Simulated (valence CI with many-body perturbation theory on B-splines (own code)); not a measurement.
**E1 line list for Pa XXVII**

Computed by relativistic CI+MBPT: five valence electrons over a frozen Dirac-Fock core [Kr] 4d10 4f14, radial functions for each j: 11 s, 11 p, 10 d, 8 f, 5 g, 2 h, with the one-electron correlation potential Σ1, the two-electron term Σ2, the three-electron term Σ3, Breit, model QED; selected CI, second order for the rest, scaled by the run's own slope (own B-spline code, finite nucleus).

No measured spectrum was set against this ion. As an estimate, large intervals hold to a few tenths of a per cent, small ones and those within an open d or f shell to about a per cent. The list stops below the first excitations out of the core.

Lines 1 to 22 of 22 in falling wavelength, among levels below 1142000 cm⁻¹, chosen from the strongest by gf and those to the six lowest levels. Wavelengths and rates use the calculated energies. Electric multipoles are in the length gauge with retardation, E1 and E2 with the static RPA response of the core. Weak lines are less certain than strong ones. Lines between different terms over intervals too small for the method are left out, as are lines whose strength nearly cancels. The highest levels of a list are the least certain.

Levels are named by their leading jj configuration (3d3/2^4 stands for four electrons in 3d with j = 3/2), which in mixed levels can hold well under half, so a name can repeat and another be missing.

| λ vac (nm) | Upper | Lower | A (s⁻¹) | S (a.u.) |
| --- | --- | --- | --- | --- |
| 711.1 | (5s^2 5p3/2^3) J=3/2 | (5s 5p1/2^2 5p3/2^2) J=5/2 | 4.17e+02 | 2.96e-04 |
| 213.9 | (5s 5p1/2^2 5p3/2^2) J=1/2 | (5s^2 5p3/2^3) J=3/2 | 8.03e+04 | 7.76e-04 |
| 182.9 | (5s 5p1/2^2 5p3/2^2) J=3/2 | (5s^2 5p3/2^3) J=3/2 | 2.23e+05 | 2.69e-03 |
| 99.16 | (5s^2 5p3/2^3) J=3/2 | (5s^2 5p1/2^2 5d5/2) J=5/2 | 3.96e+04 | 7.62e-05 |
| 47.07 | (5s^2 5p3/2^3) J=3/2 | (5s^2 5p1/2^2 5d3/2) J=3/2 | 1.58e+05 | 3.25e-05 |
| 36.80 | (5s^2 5p1/2^2 5d3/2) J=3/2 | (5s^2 5p1/2 5p3/2^2) J=1/2 | 9.93e+05 | 9.76e-05 |
| 32.81 | (5s^2 5p1/2^2 5d3/2) J=3/2 | (5s^2 5p1/2 5p3/2^2) J=5/2 | 4.73e+07 | 3.30e-03 |
| 30.24 | (5s^2 5p1/2^2 5d3/2) J=3/2 | (5s^2 5p1/2 5p3/2^2) J=3/2 | 3.50e+06 | 1.91e-04 |
| 24.02 | (5s^2 5p1/2^2 5d5/2) J=5/2 | (5s^2 5p1/2 5p3/2^2) J=5/2 | 4.46e+08 | 1.83e-02 |
| 22.61 | (5s^2 5p1/2^2 5d5/2) J=5/2 | (5s^2 5p1/2 5p3/2^2) J=3/2 | 5.89e+08 | 2.02e-02 |
| 19.87 | (5s 5p1/2^2 5p3/2^2) J=5/2 | (5s^2 5p1/2 5p3/2^2) J=5/2 | 5.36e+09 | 1.25e-01 |
| 18.90 | (5s 5p1/2^2 5p3/2^2) J=5/2 | (5s^2 5p1/2 5p3/2^2) J=3/2 | 7.97e+09 | 1.59e-01 |
| 18.83 | (5s 5p1/2^2 5p3/2^2) J=1/2 | (5s^2 5p1/2 5p3/2^2) J=1/2 | 1.83e+10 | 1.21e-01 |
| 18.56 | (5s 5p1/2^2 5p3/2^2) J=3/2 | (5s^2 5p1/2 5p3/2^2) J=1/2 | 4.24e+05 | 5.35e-06 |
| 17.49 | (5s 5p1/2^2 5p3/2^2) J=3/2 | (5s^2 5p1/2 5p3/2^2) J=5/2 | 2.20e+10 | 2.32e-01 |
| 16.95 | (5s 5p1/2^2 5p3/2^2) J=1/2 | (5s^2 5p1/2 5p3/2^2) J=3/2 | 2.67e+07 | 1.29e-04 |
| 16.73 | (5s 5p1/2^2 5p3/2^2) J=3/2 | (5s^2 5p1/2 5p3/2^2) J=3/2 | 7.32e+09 | 6.76e-02 |
| 12.35 | (5s^2 5p1/2^2 5d3/2) J=3/2 | (5s^2 5p1/2^2 5p3/2) J=3/2 | 1.33e+10 | 4.94e-02 |
| 10.85 | (5s^2 5p1/2^2 5d5/2) J=5/2 | (5s^2 5p1/2^2 5p3/2) J=3/2 | 1.12e+11 | 4.26e-01 |
| 9.920 | (5s 5p1/2^2 5p3/2^2) J=5/2 | (5s^2 5p1/2^2 5p3/2) J=3/2 | 1.67e+11 | 4.81e-01 |
| 9.355 | (5s 5p1/2^2 5p3/2^2) J=1/2 | (5s^2 5p1/2^2 5p3/2) J=3/2 | 1.66e+11 | 1.34e-01 |
| 9.287 | (5s 5p1/2^2 5p3/2^2) J=3/2 | (5s^2 5p1/2^2 5p3/2) J=3/2 | 3.51e+11 | 5.56e-01 |

The run behind this needed 2.9 min of wall time on one thread of Intel Xeon Platinum 8259CL (Skylake/Cascade Lake). The host was shared with other jobs.
